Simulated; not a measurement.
Reactions of CH8B2SSi (`CB([SiH3])BS`).

Gas-phase electronic energies from the program, PBE0-D4/def2-TZVP geometries. CCSD(T)/CBS adds triple-zeta CCSD(T) − MP2 to the extrapolated MP2 energy (def2 sets, frozen cores). This one scheme is used for every species. Each species was taken in one conformer, which may not be the lowest.

(1) Order these by ΔE at CCSD(T)/CBS, lowest first. (An estimate is asked.)
A. `CB([SiH3])BS` + `[SiH3][SiH2]BCl` → `[SiH3][SiH2]BS` + `CB([SiH3])BCl`
B. `CB([SiH3])BS` + `BCN=C` → `C=NB(C)[SiH3]` + `BCBS`
C. `CB([SiH3])BS` + ethanol → `CCBS` + `CB(O)[SiH3]`
D. `CB([SiH3])BS` + `BCCl` → `BCBS` + `CB([SiH3])Cl`

Largest T1 diagnostic: 0.016, for `[SiH3][SiH2]BS`.

Answers

(1) C (-223.9 kJ/mol), B (-198.5 kJ/mol), D (-190.3 kJ/mol), A (-6.3 kJ/mol).

Wall times of runs on species here: PBE0-D4/def2-TZVP vibrational analysis (8 runs), 53 s to 7.9 min each. They ran on 2 threads of various Arm Neoverse and Intel Xeon processors (where recorded). Some shared hosts; development build.
